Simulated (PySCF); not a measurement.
Ground-state electric properties of a mixed set of molecules.

All values: B3LYP/def2-SVPD (PySCF) at PBE0-D3(BJ)/def2-SVP geometries, gas phase, one conformer each. Core orbitals are frozen in the response; Δα² is half the sum of the squared differences of the principal polarisabilities. The calculation is non-relativistic, for selenium too.

Question: Rank by polarisability anisotropy Δα, lowest first.
A. `CC#C[SiH3]`
B. `C1C[Se]C1`
C. `[NH2:1][SiH2:2][SiH3:3]` with H–N1–Si2–Si3 167° and -51°
D. `[F:1][CH:2]([F:3])[C:4]([F:5])([F:6])[C:7]([F:8])([F:9])[F:10]` with F1–C2–C4–F5 62°

Answer: D (0.34 Å³), B (2.27 Å³), C (2.55 Å³), A (6.55 Å³).

Question: Rank by mean static polarisability, lowest first.
A. `O=C[SiH2]O[SiH3]`
B. `CC#C[SiH3]`
C. `FC(F)C(F)(F)C(F)(F)F`
D. `C1C[Se]C1`
E. `N[SiH2][SiH3]`

Answer: C (6.51 Å³), D (9.40 Å³), B (9.86 Å³), E (10.28 Å³), A (10.64 Å³).

Question: Rank by dipole moment, lowest first.
A. `CC#C[SiH3]`
B. `[NH2:1][SiH2:2][SiH3:3]` with H–N1–Si2–Si3 167° and -51°
C. `C1C[Se]C1`
D. `[O:1]=[CH:2][SiH2:3][O:4][SiH3:5]` with O1–C2–Si3–O4 -1°, C2–Si3–O4–Si5 1°

Answer: B (1.36 D), A (1.58 D), C (1.81 D), D (2.08 D).

All values together:

```
              SMILES   formula  μ (D)  HOMO (eV)  LUMO (eV)  α (Å³)  Δα (Å³)  electrons  α per electron (Å³)  ΔSCF removal energy (eV)
       N[SiH2][SiH3]    H7NSi2   1.36      -7.15      -0.36   10.28     2.55         42                0.245                      9.41
           C1C[Se]C1    C3H6Se   1.81      -5.85      -0.83    9.40     2.27         58                0.162                      8.32
    O=C[SiH2]O[SiH3]  CH6O2Si2   2.08      -7.13      -2.14   10.64     2.69         56                0.190                      9.45
FC(F)C(F)(F)C(F)(F)F     C3HF7   1.50     -10.21       0.20    6.51     0.34         82                0.079                     12.64
          CC#C[SiH3]    C3H6Si   1.58      -7.47      -0.01    9.86     6.55         38                0.259                      9.82
```

Conformers: `[NH2:1][SiH2:2][SiH3:3]` with H–N1–Si2–Si3 167° and -51°; `[O:1]=[CH:2][SiH2:3][O:4][SiH3:5]` with O1–C2–Si3–O4 -1°, C2–Si3–O4–Si5 1°; `[F:1][CH:2]([F:3])[C:4]([F:5])([F:6])[C:7]([F:8])([F:9])[F:10]` with F1–C2–C4–F5 62°.

Q: By how much does the ΔSCF value exceed −ε(HOMO) over the species that have both?

A: By 2.26 to 2.48 eV, 2.37 eV on average, over 5 species.

Time and hardware: 5 timed runs behind this (TDDFT B3LYP/def2-SVPD; inputs of 10 to 11 atoms) needed 15 s to 2 min of wall time each (median 41 s), on one thread of Arm Neoverse V2 (where recorded). Some hosts were shared, so the times are rough.
